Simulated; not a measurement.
The same hydrolysis along the group Mg, Zn, Cd.

Program: an electronic-structure code. Geometries: PBE0-D4/def2-TZVP. ΔE: electronic, gas phase. CCSD(T)/CBS is the MP2 limit (def2-TZVPP, def2-QZVPP) plus CCSD(T) − MP2 in def2-TZVPP, frozen cores. This one scheme is used for every species. DFT in def2-TZVPP. def2 core potentials past Kr. For Cd, Mg outer-core shells are correlated without core-valence functions, which leaves a few kJ/mol of doubt a bond. Scalar relativity is left out up to krypton. One conformer a species, not always the lowest.

```
                                              reaction  ωB97M-V (kJ/mol)  B2PLYP (kJ/mol)  CCSD/CBS(def2) (kJ/mol)  CCSD(T)/CBS(def2) (kJ/mol)
`[NH2][Mg][O][SiH3]` + H₂O → `[OH][Mg][O][SiH3]` + NH₃               -61              -63                      -62                         -61
`[NH2][Zn][O][SiH3]` + H₂O → `[OH][Zn][O][SiH3]` + NH₃               -18              -21                      -20                         -19
`[NH2][Cd][O][SiH3]` + H₂O → `[OH][Cd][O][SiH3]` + NH₃               -11              -12                      -10                          -9
```

Largest T1 diagnostic: 0.016, for `[OH][Zn][O][SiH3]`.

Wall-clock times of runs on species here (3 to 9 atoms): PBE0-D4/def2-TZVPP single point (8 runs), 0.2 to 3.6 s each; CCSD(T)/def2-TZVPP single point (6 runs), 0.3 s to 3.5 min each. They ran on 2 to 4 threads of various AMD EPYC, Arm Neoverse and Intel Xeon processors (where recorded). Some hosts were shared, so the times are rough. The program was a development build.
